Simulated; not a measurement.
The xenon ion Xe4+, configuration [Kr] 4d10 5s2 5p2. All-electron calculation, scalar-relativistic Kohn-Sham, exchange-only LDA, spin-polarised, spherical densities, finite nucleus; open shells are filled with parallel spins first (spin-orbit coupling, left out, can overturn this in heavy ions); Fermi nuclear charge, rms radius 4.7859 fm. Program: a radial shooting solver on a logarithmic mesh with Libxc functionals.

Normalised radial functions P(r) = r R(r), r in bohr:

r,5s up,5s down
0.001063,0.0298,0.0303
0.001624,0.0426,0.0433
0.002461,0.0594,0.0604
0.003761,0.0811,0.0824
0.005701,0.1054,0.1070
0.008642,0.1273,0.1293
0.01321,0.1350,0.1372
0.02002,0.1079,0.1096
0.03059,0.0226,0.0229
0.04637,-0.1122,-0.1140
0.07029,-0.2163,-0.2197
0.1074,-0.1304,-0.1324
0.1628,0.1717,0.1745
0.2468,0.3126,0.3174
0.3771,-0.1090,-0.1114
0.5717,-0.4869,-0.4939
0.8736,0.0592,0.0650
1.324,0.8249,0.8353
2.007,0.7562,0.7479
3.068,0.2300,0.2276
4.65,0.0194,0.0203

5s up: eigenvalue -61.614 eV, 4 radial nodes at r = 0.0331, 0.131, 0.349, 0.850 bohr, <r> = 1.71 bohr, 90 % of the charge inside 2.44 bohr. 5s down: eigenvalue -59.239 eV, 4 radial nodes at r = 0.0331, 0.131, 0.349, 0.848 bohr, <r> = 1.70 bohr, 90 % of the charge inside 2.43 bohr.

The run behind this took 0.21 s of wall time on one thread (processor not recorded).
